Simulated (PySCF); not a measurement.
Compound: C4H9FOSi.
Cartesian coordinates in Å at the PBE0-D3(BJ)/def2-SVP level; atoms count from 1:
```
atom  x, y, z in Å
F1     2.7235   -1.1040    0.4293
C2     2.1412    0.1176    0.2020
C3     0.7589   -0.0754   -0.3843
C4    -0.1872   -0.8746    0.5162
C5    -1.6247   -0.5887    0.0573
Si6   -1.4737    1.2250   -0.4437
O7     0.2063    1.2113   -0.6001
H8     2.7704    0.6991   -0.4913
H9     2.0635    0.6683    1.1557
H10    0.8647   -0.6002   -1.3556
H11   -0.0530   -0.5278    1.5563
H12    0.0688   -1.9447    0.4985
H13   -1.8844   -1.1925   -0.8285
H14   -2.3705   -0.8071    0.8348
H15   -1.8864    2.2127    0.5967
H16   -2.1396    1.5786   -1.7318
```

Computed, not measured: TDDFT wB97X-D/def2-SVPD, vertical, gas phase, core orbitals frozen in the response in PySCF.

Transition dipole moments from the ground state, in atomic units and in the frame of the coordinates above (overall signs are arbitrary), for the states with f of 0.002 or more among the lowest 7:

| state | E (hartree) | μx | μy | μz |
| --- | --- | --- | --- | --- |
| S1 | 0.2657 | 0.063 | -0.072 | 0.045 |
| S2 | 0.2910 | -0.129 | 0.378 | -0.077 |
| S3 | 0.2914 | 0.038 | 0.058 | 0.369 |
| S4 | 0.3096 | 0.191 | 0.327 | 0.046 |
| S5 | 0.3155 | 0.211 | 0.242 | -0.153 |
| S6 | 0.3185 | -0.092 | 0.077 | 0.227 |
| S7 | 0.3203 | -0.093 | -0.054 | -0.079 |

(1) Work out the oscillator strengths.

(2) What angle do the transition dipoles of S5 and S6 make?

(3) How is the summed strength of these states shared among x, y and z?

Answers

(1) f = (2/3) ΔE |μ|² with ΔE in hartree (27.2114 eV).

```
state  |μ|² (au)  |μ| (D)      f
   S1      0.011     0.27  0.002
   S2      0.165     1.03  0.032
   S3      0.141     0.96  0.027
   S4      0.145     0.97  0.030
   S5      0.127     0.91  0.027
   S6      0.066     0.65  0.014
   S7      0.018     0.34  0.004
```

(2) |cos θ| = |μa·μb| / (|μa| |μb|) = 0.39, so θ ≈ 67° (taken between 0 and 90°, since the signs are arbitrary).

(3) (2/3) Σ ΔE μα² gives 0.025 for x, 0.066 for y and 0.046 for z, 0.136 in all.

All these states lie below the vertical ionisation energy of 10.20 eV (ΔSCF).

On an Intel Xeon at 2.50 GHz with one thread (shared host), this took 12 min of wall time and 1.0 GiB of memory at its peak.

One conformer stands for the species.

Without π bonds the low states may be Rydberg-like; a valence basis with one diffuse set may place them up to an eV too high.
